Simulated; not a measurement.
Species: the cation CH4N+ (as an HCNH+···H2 complex) with one further electron removed (charge 2, multiplicity 2), formula CH$_{4}$N.

Task: How many basis functions does frozen-core CCSD(T)/cc-pVTZ // PBE0-D3(BJ)/def2-TZVP use, how many core orbitals are frozen, and how many electrons are correlated?

Result: 116 basis functions and 2 frozen orbitals, which leaves 11 correlated electrons. Core time is roughly tens of seconds.
